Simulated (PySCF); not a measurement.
Computed with PBE-D3(BJ)/def2-TZVP // PBE0-D4/def2-TZVP (PySCF 2.14.0). Isolated molecules, 0 K electronic values unless said otherwise. Excitations are Tamm–Dancoff values on a coarser integration grid. The basis has no diffuse functions, so Rydberg states are missing or too high.

Reference species (SMILES): `[SiH3]Cl` (neutral, multiplicity 1).

```
Property           Result
---------------  --------
S1–T1 gap (TDA)   0.36 eV
LUMO             -0.97 eV
HOMO             -7.65 eV
```

After one change: the S1–T1 gap (TDA) is nearly the same; the LUMO drops by 1.36 eV; the HOMO falls by 0.63 eV.

Task: Which change was made? The new species is one of these.
(A) `Cl[SiH2]Br`
(B) `N#C[SiH2]Cl`
(C) `S=C[SiH2]Cl` (S–C–Si–Cl torsion 180°)
(D) `Cl[SiH2][SeH]` (Cl–Si–Se–H torsion 72°)

Result: B, `N#C[SiH2]Cl`
